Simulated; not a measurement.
Reactions of CdH4OSSi (`[SiH3][O][Cd][SH]`).

Computed with an electronic-structure code on PBE0-D4/def2-TZVP structures; ΔE is electronic, products minus reactants. CCSD(T)/CBS is the MP2 limit (def2-TZVPP, def2-QZVPP) plus CCSD(T) − MP2 in def2-TZVPP, frozen cores. This one scheme is used for every species. Elements past krypton have def2 core potentials. For Br, Cd, Ge, Se, Sn outer-core shells are correlated without core-valence functions, which leaves a few kJ/mol of doubt a bond. Scalar relativity is left out up to krypton. Each species was taken in one conformer, which may not be the lowest.

| reaction | MP2/CBS(def2) (kJ/mol) | CCSD(T)/CBS(def2) (kJ/mol) |
| --- | --- | --- |
| `[SiH3][O][Cd][SH]` + `[NH2][Sn][OH]` → `[NH2][Sn][O][SiH3]` + `[OH][Cd][SH]` | -4 | -4 |
| `[SiH3][O][Cd][SH]` + `FCS` → `FCS[SiH3]` + `[OH][Cd][SH]` | 52 | 55 |
| `[SiH3][O][Cd][SH]` + HBr → `[SiH3][O][Cd][Br]` + H₂S | -47 | -50 |
| `[SiH3][O][Cd][SH]` + `O=C(O)[SeH]` → `[OH][Cd][SH]` + `O=C([SeH])O[SiH3]` | 26 | 26 |
| `[SiH3][O][Cd][SH]` + HCl → `[SH][Cd][Cl]` + `O[SiH3]` | -94 | -93 |
| `[SiH3][O][Cd][SH]` + `Cl[Si](Cl)(Cl)Br` → `[SiH3][O][Cd][Br]` + `S[Si](Cl)(Cl)Cl` | -16 | -21 |
| `[SiH3][O][Cd][SH]` + H₂S → `[SH][Cd][SH]` + `O[SiH3]` | -68 | -63 |
| `[SiH3][O][Cd][SH]` + `Cl[Si](Cl)(Cl)Cl` → `[SH][Cd][Cl]` + `[SiH3]O[Si](Cl)(Cl)Cl` | -127 | -132 |
| `[SiH3][O][Cd][SH]` + `N[SiH2][GeH3]` → `[NH2][Cd][O][SiH3]` + `S[SiH2][GeH3]` | 82 | 84 |

Largest T1 diagnostic: 0.017, for `[NH2][Sn][OH]`.

Wall times of runs on species here (2 to 10 atoms): PBE0-D4/def2-TZVPP single point (22 runs), 0.2 to 8.5 s each on 2 to 4 threads, plus one NVIDIA H100 GPU for one of the runs; PBE0-D4/def2-TZVP vibrational analysis (20 runs), 1.5 s to 4.4 min each on 2 to 4 threads. They ran on various AMD EPYC, Arm Neoverse and Intel Xeon processors (where recorded). Some hosts and some GPUs were shared, and the program was a development build.
